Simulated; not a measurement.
The numbers below are computed, except where a source is named.
Ba+, 55 electrons, occupied as [Kr] 4d10 5s2 5p5.75 6s1 5d0.25 (fractional occupations, a model configuration). Level of theory: scalar-relativistic Kohn-Sham, BLYP, spin-polarised, spherical densities, finite nucleus; open shells are filled with parallel spins first (spin-orbit coupling, left out, can overturn this in heavy ions); Fermi nuclear charge, rms radius 4.8378 fm (a radial shooting solver on a logarithmic mesh with Libxc functionals).

Local quantities along the radius. ELF = 1/(1 + alpha^2) is the electron localisation function; alpha = (tau - tau_W)/tau_unif compares the Pauli kinetic energy density with that of the uniform gas (summed over spins). tau is taken from the large components.

| r (bohr) | ELF | alpha |
|---|---|---|
| 0.001438 | 0.999 | 0.02414 |
| 0.001965 | 0.999 | 0.02539 |
| 0.002684 | 0.999 | 0.02788 |
| 0.003667 | 0.999 | 0.03228 |
| 0.00501 | 0.998 | 0.03999 |
| 0.006845 | 0.997 | 0.05402 |
| 0.009351 | 0.993 | 0.08157 |
| 0.01277 | 0.980 | 0.1417 |
| 0.01745 | 0.923 | 0.2892 |
| 0.02384 | 0.695 | 0.6625 |
| 0.03257 | 0.371 | 1.303 |
| 0.0445 | 0.367 | 1.314 |
| 0.06079 | 0.639 | 0.7522 |
| 0.08305 | 0.746 | 0.5839 |
| 0.1135 | 0.508 | 0.9848 |
| 0.155 | 0.343 | 1.385 |
| 0.2118 | 0.665 | 0.7103 |
| 0.2893 | 0.730 | 0.6085 |
| 0.3952 | 0.242 | 1.771 |
| 0.54 | 0.507 | 0.9862 |
| 0.7377 | 0.758 | 0.5655 |
| 1.008 | 0.403 | 1.218 |
| 1.377 | 0.374 | 1.295 |
| 1.881 | 0.755 | 0.5703 |
| 2.57 | 0.469 | 1.064 |
| 3.51 | 0.236 | 1.797 |
| 4.796 | 0.719 | 0.6251 |
| 6.552 | 0.826 | 0.4591 |
| 8.951 | 0.323 | 1.447 |

On this mesh the ELF has minima near r = 0.038, 0.16, 0.46, 1.2, 3.5 bohr, which separate the shells, and maxima near 0.0011 (1.00), 0.083 (0.75), 0.25 (0.75), 0.74 (0.76), 1.9 (0.75), 5.6 (0.83).

Time and hardware: the run behind this took 0.35 s of wall time on one thread (processor not recorded).
